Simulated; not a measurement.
Born–Oppenheimer molecular dynamics of CH7BrSi (10 atoms, charge 0, multiplicity 1). It starts at the highest image of a converged band, a first-order saddle point between two minima.

All numbers below come from RKS LDA/def2-SVP.

```
ensemble                      : NVE (velocity Verlet)
time step                     : 0.5 fs
steps asked                   : 200
starting velocities drawn for : 300 K
seed                          : 2637
```

First frame:

```xyz
10
Properties=species:S:1:pos:R:3
Si -0.624 0.100 -0.363
Br 1.162 -1.372 -1.647
H -1.627 -0.871 -0.914
H -1.420 1.391 -0.229
C 0.218 -0.202 1.258
H 0.770 0.471 -1.548
H 0.320 1.242 -1.313
H -0.441 0.122 2.093
H 0.487 -1.272 1.357
H 1.156 0.390 1.306
```

(1) What does the run give?

(2) What happens to the structure?

(3) How do temperature and energy run in time?

Results:

(1) The run went to its last step.

```yaml
steps_done: 200
time_covered: 100 fs
mean_temperature_over_the_second_half: 1014 K
spread_of_the_potential_energy_over_the_second_half: 7.6 meV per atom
mean_potential_energy_of_the_second_half_above_the_start: -73.8 meV per atom
```

The conserved energy stayed within 0.17 meV per atom of its start (net change 0.037 meV per atom), so the integration is sound. The kinetic energy rose, since the run started high on the potential surface and went downhill. It ends in pieces (BrH + CH6Si), so much of that is their flight and rotation, not heat. A run of 0.1 ps of so small a system gives no equilibrium averages. The orbitals stay closed-shell, which can raise the energy where a bond breaks towards radicals; this wasn't checked here.

(2) Between its relaxed ends the band would form Si1–H7, Br2–H6 and break Si1–Br2, H6–H7. These pairs go: Si1–H7 1.76 → 1.60 Å, Br2–H6 1.89 → 1.48 Å, Si1–Br2 2.65 → 4.47 Å, H6–H7 0.92 → 4.69 Å. In the last frame they stand as after the step (other bonds may differ from the relaxed reactants and products). It ends as BrH + CH6Si. Pairs count as bonded within 1.25 times the sum of covalent radii (0.12 Å more for H–H). The details hang on the random start.

(3) 
| time (fs) | T (K) | potential energy less start (eV) | conserved less start (meV/atom) |
| --- | --- | --- | --- |
| 0 | 300 | 0.000 | 0.00 |
| 5 | 185 | 0.120 | 0.05 |
| 10 | 175 | 0.130 | 0.06 |
| 15 | 308 | -0.008 | 0.04 |
| 20 | 400 | -0.103 | 0.04 |
| 25 | 477 | -0.182 | 0.09 |
| 30 | 672 | -0.384 | 0.06 |
| 35 | 766 | -0.481 | 0.09 |
| 40 | 871 | -0.590 | 0.07 |
| 45 | 1043 | -0.768 | -0.02 |
| 50 | 1001 | -0.725 | 0.05 |
| 55 | 1158 | -0.889 | -0.10 |
| 60 | 1088 | -0.815 | -0.04 |
| 65 | 939 | -0.660 | 0.08 |
| 70 | 1103 | -0.831 | -0.09 |
| 75 | 995 | -0.718 | 0.02 |
| 80 | 986 | -0.709 | 0.07 |
| 85 | 1071 | -0.797 | 0.02 |
| 90 | 942 | -0.663 | 0.12 |
| 95 | 972 | -0.695 | 0.02 |
| 100 | 953 | -0.675 | 0.04 |

Time of the run: 97 s on 2 threads of Intel(R) Xeon(R) 6975P-C (Granite Rapids), with other jobs on the host, peak memory 0.15 GiB.
